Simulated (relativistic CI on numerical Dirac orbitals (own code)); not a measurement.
# Line list: Forbidden lines, Th³⁰⁺

Computed by Dirac-Coulomb-Breit CI, separate exchange-only KLI orbitals for each configuration, model QED (radiative potential, 1s self-energy scaled to tabulated hydrogen-like ionisation energies), unscaled Slater integrals (own radial code, finite nucleus).

CI space (outside the closed core [Ar] 3d10 4s2): 4p6 4d10 4f14, 4p6 4d10 4f13 5s, 4p6 4d10 4f12 5s2, 4p6 4d10 4f13 5p, 4p6 4d10 4f12 5s 5p, 4p6 4d10 4f12 5p2, 4p6 4d10 4f13 5d, 4p6 4d10 4f12 5s 5d, 4p6 4d9 4f13 5s2, 4p6 4d10 4f12 5p 5d, 4p6 4d9 4f14 5s, 4p6 4d10 4f13 5f, 4p6 4d9 4f13 5s 5p, 4p6 4d10 4f13 6s, 4p6 4d10 4f12 5d2, 4p6 4d9 4f14 5p, 4p6 4d10 4f13 6p, 4p6 4d9 4f13 5p2, 4p6 4d10 4f13 5g, 4p6 4d9 4f13 5s 5d, 4p6 4d10 4f13 6d, 4p5 4d10 4f13 5s2, 4p6 4d8 4f14 5s2, 4p6 4d9 4f14 5d, 4p6 4d9 4f13 5p 5d, 4p6 4d10 4f13 6f, 4p6 4d10 4f13 7s, 4p6 4d10 4f13 7p, 4p5 4d10 4f13 5s 5p, 4p6 4d8 4f14 5s 5p, 4p5 4d10 4f14 5s, 4p6 4d9 4f13 5d2, 4p6 4d9 4f14 5f, 4p5 4d10 4f13 5p2, 4p6 4d8 4f14 5p2, 4p6 4d9 4f14 6s. Levels of other configurations are missing.

```tsv
λ vac (nm)	Lower	Upper	Type	A (s⁻¹)	log gf
4.4084	4p6 4d10 4f13 5s 3F°_2 [4]	4p6 4d10 4f12 5s 5p 3P°_0 [186]	E2	1.60e+07	-5.33
4.7138	4p6 4d10 4f13 5s 3F°_3 [3]	4p6 4d10 4f12 5s 5p 3G°_4 [103]	E2	3.01e+07	-4.04
4.7388	4p6 4d10 4f13 5s 3F°_2 [4]	4p6 4d10 4f12 5s 5p 3P°_0 [116]	E2	5.54e+05	-6.73
5.5341	4p6 4d10 4f13 5s 3F°_2 [4]	4p6 4d10 4f12 5s 5p 3P°_0 [81]	E2	6.16e+06	-5.55
12.349	4p6 4d10 4f13 5p 3F_2 [9]	4p6 4d10 4f12 5s2 1S_0 [30]	E2	1.00e+03	-8.64
13.149	4p6 4d10 4f13 5p 3D_3 [6]	4p6 4d10 4f12 5s2 3P_1 [27]	E2	5.34e+02	-8.38
13.455	4p6 4d10 4f13 5p 3G_4 [7]	4p6 4d10 4f12 5s2 1I_6 [26]	E2	4.47e+02	-7.80
15.836	4p6 4d10 4f13 5p 3F_2 [9]	4p6 4d10 4f12 5s2 3P_0 [24]	E2	6.27e+01	-9.63
19.216	4p6 4d10 4f12 5s 5p 5G°_6 [31]	4p6 4d10 4f12 5s 5p 5I°_8 [99]	E2	1.30e+05	-4.91
19.271	4p6 4d10 4f12 5s 5p 3K°_6 [57]	4p6 4d10 4f12 5s 5p 3K°_8 [141]	E2	7.65e+04	-5.14
19.320	4p6 4d10 4f12 5s 5p 3D°_1 [41]	4p6 4d10 4f12 5s 5p 3P°_0 [116]	M1	1.22e+06	-5.17
19.434	4p6 4d10 4f12 5s 5p 3D°_1 [75]	4p6 4d10 4f12 5s 5p 3P°_0 [186]	M1	1.20e+06	-5.17
19.501	4p6 4d10 4f12 5s 5p 3F°_2 [44]	4p6 4d10 4f12 5s 5p 3P°_0 [116]	E2	1.47e+05	-6.08
20.593	4p6 4d10 4f12 5s 5p 3H°_6 [64]	4p6 4d10 4f12 5s 5p 3K°_8 [141]	E2	6.98e+04	-5.12
20.760	4p6 4d10 4f12 5s 5p 3K°_7 [65]	4p6 4d10 4f12 5s 5p 3K°_8 [141]	E2	3.77e+04	-5.38
20.760	4p6 4d10 4f12 5s 5p 3K°_7 [65]	4p6 4d10 4f12 5s 5p 3K°_8 [141]	M1	1.16e+06	-3.90
20.763	4p6 4d10 4f12 5s 5p 3I°_7 [33]	4p6 4d10 4f12 5s 5p 5I°_8 [99]	E2	4.10e+04	-5.35
20.763	4p6 4d10 4f12 5s 5p 3I°_7 [33]	4p6 4d10 4f12 5s 5p 5I°_8 [99]	M1	1.15e+06	-3.90
20.832	4p6 4d10 4f12 5s 5p 3I°_6 [34]	4p6 4d10 4f12 5s 5p 5I°_8 [99]	E2	2.92e+04	-5.49
69.013	4p6 4d10 4f12 5s2 3H_6 [16]	4p6 4d10 4f12 5s2 1I_6 [26]	M1	3.55e+03	-5.48
71.669	4p6 4d10 4f12 5s2 3P_1 [27]	4p6 4d10 4f12 5s2 1S_0 [30]	M1	4.12e+04	-5.50
95.756	4p6 4d10 4f12 5s2 1D_2 [20]	4p6 4d10 4f12 5s2 3P_1 [27]	M1	4.92e+03	-5.69
117.28	4p6 4d10 4f13 5s 3F°_4 [2]	4p6 4d10 4f13 5s 1F°_3 [5]	M1	7.87e+03	-4.94
127.15	4p6 4d10 4f13 5s 3F°_3 [3]	4p6 4d10 4f13 5s 1F°_3 [5]	M1	2.72e+02	-6.34
128.57	4p6 4d10 4f12 5s2 1D_2 [20]	4p6 4d10 4f12 5s2 3P_2 [25]	M1	6.10e+03	-5.12
132.77	4p6 4d10 4f12 5s2 3H_6 [16]	4p6 4d10 4f12 5s2 3H_5 [21]	M1	1.09e+04	-4.50
137.64	4p6 4d10 4f13 5s 3F°_3 [3]	4p6 4d10 4f13 5s 3F°_2 [4]	M1	6.99e+03	-5.00
143.71	4p6 4d10 4f12 5s2 3H_5 [21]	4p6 4d10 4f12 5s2 1I_6 [26]	M1	2.97e+02	-5.92
257.71	4p6 4d10 4f12 5s2 3P_0 [24]	4p6 4d10 4f12 5s2 3P_1 [27]	M1	7.50e+02	-5.65
375.14	4p6 4d10 4f12 5s2 3P_2 [25]	4p6 4d10 4f12 5s2 3P_1 [27]	M1	2.42e+02	-5.81
```

Terms are leading LS components. Brackets give the number of a level in order of energy, since labels repeat. The list gives strong lines, with weight on those to low levels, among the lowest 400 of 5034 levels, so that lines to higher ones, which can be the strongest, are missing. Levels whose partners in the same complex of configurations lie outside the list can be far off, and so can their lines. Rates are taken at the computed energies, electric ones in the length gauge.

At this charge energies of transitions that change n are usually good to better than 1 %, and those within a shell (Δn = 0) to a few per cent.

LS names give the leading component of a level, which can be under half, so a name can repeat, a term be missing and a line seem to break the LS rules.

The calculation behind this took 11 s of wall time on one thread (processor not recorded).
